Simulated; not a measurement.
Question: Isoelectronic series with 7 electrons, each ion in its NIST ground configuration. All-electron calculation, Dirac Kohn-Sham, PBEsol, spin-unpolarised, spherical densities, finite nucleus; open shells are shared between the two j in proportion to 2j + 1; Fermi nuclear charge, rms radius of each element as measured or else 0.836 A^(1/3) + 0.57 fm. Program: a radial shooting solver on a logarithmic mesh with Libxc functionals. Total energies (hartree) and orbital eigenvalues (hartree) (* marks an orbital that is empty in some or all of the ions):

| ion | configuration | E (hartree) | 3s1/2* | 2p3/2 | 2p1/2 | 2s1/2 | 1s1/2 |
|---|---|---|---|---|---|---|---|
| Cr17+ | [He] 2s2 2p3 | -840.70581 | -19.40171 | -45.57328 | -45.95106 | -48.74509 | -245.2465 |
| Ge25+ | [He] 2s2 2p3 | -1546.82572 | -39.99790 | -92.05024 | -93.39580 | -97.36860 | -457.5448 |
| Zr33+ | [He] 2s2 2p3 | -2477.37925 | -68.21020 | -154.7242 | -158.2841 | -163.5034 | -739.0554 |
| Cd41+ | [He] 2s2 2p3 | -3642.84502 | -104.3850 | -233.7418 | -241.6141 | -248.1718 | -1093.144 |
| Ba49+ | [He] 2s2 2p3 | -5057.3148 | -148.9928 | -329.2943 | -344.7507 | -352.7672 | -1524.348 |
| Gd57+ | [He] 2s2 2p3 | -6739.4387 | -202.6595 | -441.6181 | -469.5309 | -479.1568 | -2038.676 |
| Hf65+ | [He] 2s2 2p3 | -8714.0155 | -266.2163 | -570.9969 | -618.4273 | -629.8480 | -2644.124 |
| Hg73+ | [He] 2s2 2p3 | -11014.2333 | -340.7728 | -717.7638 | -794.8078 | -808.2349 | -3351.376 |
| Ra81+ | [He] 2s2 2p3 | -13684.7999 | -427.8234 | -882.3045 | -1003.361 | -1018.960 | -4174.733 |
| Rf97+ | [He] 2s2 2p3 | -20416.6797 | -648.6164 | -1266.517 | -1547.423 | -1566.812 | -6258.717 |

Estimate the row of Cm89+ ([He] 2s2 2p3).

Answer: E (hartree) -16789.1190; 3s1/2* -529.4582; 2p3/2 -1065.057; 2p1/2 -1250.840; 2s1/2 -1268.647; 1s1/2 -5134.458.

Cost: 11 timed runs behind this needed 0.07 to 0.09 s of wall time each (median 0.08 s), on one thread (processor not recorded).
